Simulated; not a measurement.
Ideal-gas functions of BrFH₄OSi₂ (`O[SiH](F)[SiH2]Br`) at 800 K and 1 bar, from a frequency run at PBE0-D4/def2-TZVP.

Molar mass 175.1 g/mol, point group C1 (symmetry number 1), electronic degeneracy 1, moments of inertia 149.368, 536.243, 582.845 u Å². Harmonic wavenumbers (cm⁻¹, unscaled): 36, 77, 149, 251, 325, 361, 395, 446, 476, 651, 765, 769, 831, 856, 900, 936, 964, 2228, 2245, 2254, 3872.

Use S(trans) = R[1.5 ln M + 2.5 ln T − 1.1517]; rotational temperatures θ = 24.2544 K / I; S(rot) = R[ln(√π/σ · √(T³/θAθBθC)) + 1.5]; for each mode x = 1.438777 ν̃/T, S = R[x/(eˣ − 1) − ln(1 − e⁻ˣ)] and H = RT x/(eˣ − 1); 1 cm⁻¹ = 0.0119627 kJ/mol; R = 8.31446 J/(mol·K).

Task: By hand: the entropy, in J/(mol·K).

Result: Translation 193.8. Rotation: θ = 0.1624, 0.0452, 0.0416 K, giving 134.2. Vibration, mode by mode: 31.08, 24.76, 19.29, 15.00, 12.90, 12.05, 11.33, 10.37, 9.86, 7.46, 6.29, 6.25, 5.71, 5.50, 5.16, 4.90, 4.71, 0.77, 0.75, 0.74, 0.06, in all 194.9. Electronic 0.0. Sum 522.9 J/(mol·K).

Task: By hand: H − E and G − E in kJ/mol, counted from the electronic energy.

Result: Zero-point energy ½ × 19787 × 0.0119627 = 118.4; thermal vibration 71.0; translation, rotation and pV give 4 RT = 26.6. H − E = 216.0 kJ/mol, and G − E = 216.0 − 800 × 522.9/1000 = -202.3 kJ/mol.

Vibration gives 37 % of the entropy, 75.1 J/(mol·K) of it from the modes under 150 cm⁻¹: soft modes count most, and the harmonic formula is weakest for them. The sum counts one conformer and one mirror image; others add a mixing term.

Wall times of runs on this molecule (9 atoms): PBE0-D4/def2-TZVP relaxation, 53 s; PBE0-D4/def2-TZVP vibrational analysis, 3 min. They ran on 4 threads (processor not recorded). The program was a development build.
